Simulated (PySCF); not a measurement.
# Structure revision by computed shifts

A compound C$_{6}$H$_{5}$FO gives the data below (simulated from a calculation) and was assigned the structure `Oc1ccccc1F`.

¹³C{¹H} NMR (computed): δ 163.4 (C, d, J = 306.3 Hz), 157.6 (C), 121.7 (CH, d, J = 21.0 Hz, 2C), 118.8 (CH, d, J = 4.6 Hz, 2C).

¹H NMR (500 MHz, computed): δ 7.02 (dd, J = 9.9, 8.1 Hz, 2H), 6.70 (dd, J = 9.9, 3.6 Hz, 2H), 3.68 (br s, 1H).

- J couplings at B3LYP/pcJ-1 (spin–dipole term only in couplings to heteroatoms)
- PBE0/pcSseg-1 with gauge-including orbitals
- structure optimised with PBE0-D3(BJ)/def2-SVP
- run in PySCF 2.14.0 with density-fitted response routines
- one conformer, no solvent, no relativistic terms, one averaged value for each set of equivalent atoms

References, each an isolated molecule treated in the same way: TMS for ¹H (σ = 31.27 ppm) and ¹³C (σ = 184.41 ppm).

(1) Compare with the shifts computed for the proposed structure, pairing carbons in order of shift.

(2) Which isomer fits?

Results:

(1) Structure with atom numbers: `[OH:1][c:2]1[cH:3][cH:4][cH:5][cH:6][c:7]1[F:8]`. Hydrogens are named by the atom that carries them.

| atom | computed for proposal | given list | difference |
| --- | --- | --- | --- |
| C7 | 156.8 | 163.4 | -6.6 |
| C2 | 150.6 | 157.6 | -7.0 |
| C4 | 130.5 | 121.7 | +8.8 |
| C5 | 123.9 | 121.7 | +2.2 |
| C3 | 120.9 | 118.8 | +2.1 |
| C6 | 119.9 | 118.8 | +1.1 |

The rms difference is 5.5 ppm and the largest +8.8 ppm at C4 (aromatic CH). The proposal also would give 6 carbon signals, not 4. The proposal doesn't fit.

(2) 4-fluorophenol (SMILES OC1=CC=C(F)C=C1).

- Carbon types of the structure: 2 × C, 4 × CH, leaving 1 H on heteroatoms.
- δC 163.4: aromatic carbon bearing fluorine; the electronegative substituent deshields the carbon that carries it.
- δC 157.6: aromatic carbon bearing oxygen; σ withdrawal by the attached heteroatom moves it downfield of the ring CH carbons.
- δC 121.7, 118.8: aromatic CH.
- δH 7.02, 6.70: hydrogen on an aromatic CH.
- The protons at 6.70 and 7.02 share a coupling of 9.9 Hz (vicinal, an ortho-type coupling).

This is the structure that produced the data.

Exchangeable OH/NH protons stand at their gas-phase positions; hydrogen bonding in a real sample shifts them, mostly to higher δ. C–F couplings over four or more bonds (about 3 Hz to the para carbon of a fluoroarene) are left out. Common functionals overestimate the size of one-bond C–F couplings by tens of Hz; these are unscaled. Multiplet labels drop couplings under 1 Hz and merge nearly equal ones. Couplings among chemically equivalent protons are left out too, so labels in AA′BB′ or AA′XX′ sets are apparent multiplicities. Unscaled 3J(H,H) at this level run about 10 % above measured values. Shifts are as computed. Against solution values, carbons near 30 ppm lie about +2 ppm off and those near 130 ppm about +5 ppm. Of 1211 compounds with measured shifts, 218 miss one by over three times the rms of a fit or turn the order of signals round; such compounds aren't used in these exercises.

Wall times with 13 atoms in the input: PBE0/pcSseg-1 NMR shielding (2 runs), 13 to 16 s each; B3LYP/pcJ-1 indirect spin-spin coupling, 40 s. They ran on one thread (processor not recorded). This isn't a like-for-like benchmark.
